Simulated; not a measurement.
Species: Fm57+. Configuration: [Kr] 4d7.

Method: Dirac Kohn-Sham, relativistic LDA (MacDonald-Vosko exchange, VWN5 correlation), spin-unpolarised, spherical densities, finite nucleus; open shells fill j = l - 1/2 first; Fermi nuclear charge, rms radius 5.89 fm (estimated from 0.836 A^(1/3) + 0.57 fm); computed with a radial shooting solver on a logarithmic mesh with Libxc functionals.

Energy parts (eV):
part                       energy
total                  -878842.41
kinetic                1142904.57
electron-nucleus      -2183449.03
Hartree                 170429.82
exchange-correlation     -8727.76

Orbitals (lengths in bohr, moments of r in powers of bohr; r(90%) holds 90 % of the orbital's charge):
| orbital | occ. | eigenvalue (eV) | r(90%) | <r> | small-component weight |
|---|---|---|---|---|---|
| 1s1/2 | 2 | -144063.2 | 0.0226 | 0.01208 | 1.54e-01 |
| 2s1/2 | 2 | -30318.89 | 0.0792 | 0.04973 | 3.69e-02 |
| 2p1/2 | 2 | -29469.37 | 0.0680 | 0.03973 | 3.72e-02 |
| 2p3/2 | 4 | -23721.75 | 0.0830 | 0.05103 | 3.03e-02 |
| 3s1/2 | 2 | -10081.56 | 0.191 | 0.1289 | 1.31e-02 |
| 3p1/2 | 2 | -9694.345 | 0.182 | 0.1203 | 1.30e-02 |
| 3p3/2 | 4 | -8309.129 | 0.209 | 0.1396 | 1.11e-02 |
| 3d3/2 | 4 | -7714.509 | 0.185 | 0.1196 | 1.09e-02 |
| 3d5/2 | 6 | -7444.704 | 0.192 | 0.1252 | 1.05e-02 |
| 4s1/2 | 2 | -4590.484 | 0.373 | 0.2620 | 5.70e-03 |
| 4p1/2 | 2 | -4414.374 | 0.370 | 0.2567 | 5.62e-03 |
| 4p3/2 | 4 | -3960.490 | 0.409 | 0.2862 | 4.94e-03 |
| 4d3/2 | 4 | -3693.508 | 0.399 | 0.2731 | 4.77e-03 |
| 4d5/2 | 3 | -3604.816 | 0.409 | 0.2808 | 4.61e-03 |

The highest occupied level is 4d5/2 at -3604.8 eV. The density falls to 0.001 e/bohr^3 at r = 0.79 bohr. Summed over all electrons, <r^2> = 1.653 bohr^2, which gives a Langevin (diamagnetic) susceptibility term of -1.31 x 10^-6 cm^3/mol. For comparison, the ionisation energy in NIST's Atomic Spectra Database is 3647 eV (theoretical). In exact Kohn-Sham theory the highest level is minus the ionisation energy, but local and semilocal functionals leave it too shallow, through self-interaction and a potential that decays too fast; potentials with the right tail come closer. The electron density at the nucleus is 1.193e+07 e/bohr^3.

Beside tabulated values, note that spin-unpolarised runs miss the spin-polarisation part of the exchange energy of open shells.

Time and hardware: the calculation behind this took 0.08 s of wall time on one thread (processor not recorded).
